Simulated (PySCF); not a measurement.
NICS in isomers of C10H10O.

NICS is the negative of the GIAO shielding at a point without a nucleus: at the ring centre (0) and 1 Å above and below it (1); zz is the component along the ring normal. Level: GIAO PBE0/pcSseg-1 (PySCF, non-relativistic, gas phase) on the GFN2-xTB geometries, one conformer each. Atom numbers follow the mapped SMILES.

Question: Order these rings by mean NICS(1)zz, lowest (most negative) first (ppm).
A. ring C6–C7–C8–C9–C10–C11 in `[CH2:1]=[CH:2][C@H:3]1[O:4][CH2:5][c:6]2[cH:7][cH:8][cH:9][cH:10][c:11]21`
B. ring C6–C7–C8–C9–C10–C11 in `[CH3:1][C@H:2]1[CH2:3][C:4](=[O:5])[c:6]2[cH:7][cH:8][cH:9][cH:10][c:11]21`
C. ring C3–C4–C5–C6–C7–C11 in `[CH2:1]=[CH:2][c:3]1[cH:4][cH:5][cH:6][c:7]([C:8]([CH3:9])=[O:10])[cH:11]1`

Answer: A (-28.3), B (-27.2), C (-25.5).

```json
{"SMILES": "C=C[C@H]1OCc2ccccc21", "ring": "6-membered carbocycle; formal bonds all aromatic", "NICS(0)": "-8.6", "NICS(1)": "-11.3", "NICS(1)zz": "-28.3", "HOMA": "0.99", "rms pucker (Å)": "0.00", "ring atoms with four or more neighbours": "0"}
{"SMILES": "C[C@H]1CC(=O)c2ccccc21", "ring": "6-membered carbocycle; formal bonds all aromatic", "NICS(0)": "-8.0", "NICS(1)": "-11.2", "NICS(1)zz": "-27.2", "HOMA": "1.00", "rms pucker (Å)": "0.00", "ring atoms with four or more neighbours": "0"}
{"SMILES": "C=Cc1cccc(C(C)=O)c1", "ring": "6-membered carbocycle; formal bonds all aromatic", "NICS(0)": "-7.6", "NICS(1)": "-10.7", "NICS(1)zz": "-25.5", "HOMA": "0.99", "rms pucker (Å)": "0.00", "ring atoms with four or more neighbours": "0"}
```

NICS(0) gives the same order. The isotropic NICS(1) gives the same order. HOMA uses Krygowski's 1993 parameters. NICS(1) and NICS(1)zz are means over the two faces.

Run times: 3 timed runs behind this (PBE0/pcSseg-1 NMR shielding; inputs of 21 atoms) took 35 to 83 s of wall time each, on one thread of AMD EPYC 9R45 (where recorded). Some hosts were shared, so the times are rough.
